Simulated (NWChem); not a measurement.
```tsv
	SMILES	formula	geometry optimised at
A	O[Se]Br	HSeOBr	PBE-D3(BJ)/def2-SVP
B	C=C[Si@@H](C)F	C3H7FSi	PBE0/def2-SVP
C	CO[Si@H](N)O	CH7NO2Si	PBE-D3(BJ)/def2-SVP
D	OB(F)F	BHOF2	PBE0/def2-SVP
```

Task: Rank by vertical ionisation energy (ΔSCF), lowest first, as NWChem gives it at B3LYP/6-31G*. Flexible species stand in one conformer each, which need not be the lowest.

Result: A (9.13 eV), C (9.52 eV), B (9.84 eV), D (13.43 eV)
